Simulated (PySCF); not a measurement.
## Working out the ionisation energy of Sb

Sb [Kr] 4d10 5s2 5p3 (4S) → Sb⁺ [Kr] 4d10 5s2 5p2 (3P). All numbers are calculated (PySCF 2.14, the spin-free X2C one-electron Hamiltonian (Gaussian nucleus), in x2c-TZVPPall). Frozen: [Ar] 3d10. Energies in hartree (1 hartree = 27.21139 eV):

```
            part    Sb (lower)   Sb⁺ (upper)
             UHF  -6477.952345  -6477.637139
CCSD correlation     -0.379953     -0.363913
             (T)     -0.008571     -0.007533
```

Q: What does Hartree-Fock give?

A: (-6477.637139) − (-6477.952345) = 0.315206 hartree = 8.577 eV.

Q: What do CCSD and CCSD(T) give?

A: The CCSD correlation energies differ by 0.016040 hartree = 0.436 eV and the triples by 0.001038 hartree = 0.028 eV, so CCSD gives 9.013 eV and CCSD(T) 9.041 eV.

Measured between the centres of the two terms (NIST): 9.124 eV, so CCSD(T) (valence and next inner shell) is off by -0.083 eV.

What remains against the reference includes basis incompleteness, the frozen core and higher excitations.
